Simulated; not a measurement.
Reactions of `[OH][Al]([OH])[Cl]`.

Computed with an electronic-structure code on PBE0-D4/def2-TZVP structures; ΔE is electronic, products minus reactants. CCSD(T)/CBS adds triple-zeta CCSD(T) − MP2 to the extrapolated MP2 energy (def2 sets, frozen cores). Small cases extrapolate CCSD(T) itself. Functionals use def2-TZVPP. B3LYP here is the variant with VWN-RPA as its local correlation; programs differ in this. For Ga outer-core shells are correlated without core-valence functions, which leaves a few kJ/mol of doubt a bond. Scalar relativity is left out up to krypton. One conformer a species, not always the lowest. Close contacts that the SMILES don't draw, and that count in the energies: Ga···Cl 2.78 Å in `Cl[SiH2][CH2][GaH2]`.

```csv
reaction,B3LYP-D4 (kJ/mol),PBE0-D4 (kJ/mol),HF/CBS(def2) (kJ/mol),CCSD(T)/CBS(def2) (kJ/mol)
`[OH][Al]([OH])[Cl]` + H₂ → `[OH][AlH][OH]` + HCl,139,139,135,144
`[OH][Al]([OH])[Cl]` + `O[SiH3]` → `[OH][Al]([OH])[O][SiH3]` + HCl,0,9,-2,2
`[OH][Al]([OH])[Cl]` + `[SiH3]Cl` → `[OH][Al]([Cl])[SiH2]Cl` + H₂O,126,110,148,125
`[OH][Al]([OH])[Cl]` + `Cl[SiH2][CH2][GaH2]` → `[OH][Al]([Cl])[SiH2]Cl` + `O[CH2][GaH2]`,267,263,266,282
`[OH][Al]([OH])[Cl]` + `CC` → `C[CH2][Al]([OH])[OH]` + HCl,172,170,195,172
`[OH][Al]([OH])[Cl]` + H–F → `[OH][Al]([OH])[F]` + HCl,-23,-13,-24,-18
`[OH][Al]([OH])[Cl]` + CH₃NH₂ → `C[NH][Al]([OH])[OH]` + HCl,76,81,88,77
```

Largest T1 diagnostic: 0.012, for `[OH][AlH][OH]`.

Extrapolated directly: `[OH][Al]([OH])[Cl]` + H₂ → `[OH][AlH][OH]` + HCl.

Wall-clock times of runs on species here (2 to 12 atoms): PBE0-D4/def2-TZVPP single point (17 runs), 0.05 to 4.4 s each; PBE0-D4/def2-TZVP vibrational analysis (14 runs), 0.15 s to 2.7 min each. They ran on 2 to 4 threads of various AMD EPYC, Arm Neoverse and Intel Xeon processors (where recorded). Some hosts were shared with other jobs. The program was a development build.
